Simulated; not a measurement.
Results of a calculation; reference values are marked as such.
Te III, configuration [Kr] 4d10 5s2 5p2.

Code: a radial shooting solver on a logarithmic mesh with Libxc functionals. Model: Dirac Kohn-Sham, BP86, spin-unpolarised, spherical densities, finite nucleus; open shells are shared between the two j in proportion to 2j + 1; Fermi nuclear charge, rms radius 4.7423 fm.

Energy parts (Ry):
| part | energy |
|---|---|
| total | -13593.51261 |
| kinetic | 14375.19780 |
| electron-nucleus | -32948.04179 |
| Hartree | 5332.68951 |
| exchange-correlation | -353.35813 |

Orbitals (lengths in bohr, moments of r in powers of bohr; <r^-3> diverges for s and p1/2; r(max) is where P^2 peaks):
\begin{tabular}{lrrrrr}
orbital & occ. & eigenvalue (Ry) & <r^-3> & r(max) & <r> \\ \hline
1s1/2 & 2 & -2324.761 & - & 0.01793 & 0.02781 \\
2s1/2 & 2 & -357.6093 & - & 0.1015 & 0.1194 \\
2p1/2 & 2 & -335.1654 & - & 0.07794 & 0.1008 \\
2p3/2 & 4 & -314.9818 & 4908 & 0.08264 & 0.1064 \\
3s1/2 & 2 & -72.32636 & - & 0.2928 & 0.3218 \\
3p1/2 & 2 & -63.09417 & - & 0.2792 & 0.3122 \\
3p3/2 & 4 & -59.33283 & 933.9 & 0.2897 & 0.3236 \\
3d3/2 & 4 & -43.04018 & 148.5 & 0.2361 & 0.2947 \\
3d5/2 & 6 & -42.25375 & 137.8 & 0.2391 & 0.2983 \\
4s1/2 & 2 & -13.50559 & - & 0.7011 & 0.7643 \\
4p1/2 & 2 & -10.33171 & - & 0.7214 & 0.8011 \\
4p3/2 & 4 & -9.61625 & 177.8 & 0.7457 & 0.8298 \\
4d3/2 & 4 & -4.55097 & 20.96 & 0.8055 & 0.9615 \\
4d5/2 & 6 & -4.44253 & 19.25 & 0.8143 & 0.9734 \\
5s1/2 & 2 & -2.41729 & - & 1.753 & 1.975 \\
5p1/2 & 0.666667 & -1.70635 & - & 1.992 & 2.281 \\
5p3/2 & 1.33333 & -1.62707 & 19.71 & 2.065 & 2.360 \\
\end{tabular}

The highest occupied level is 5p3/2 at -22.137 eV. The electron density at the nucleus is 2.281e+05 e/bohr^3. The density falls to 0.001 e/bohr^3 at r = 3.92 bohr.

Timing: the calculation behind this took 0.17 s of wall time on one thread (processor not recorded).
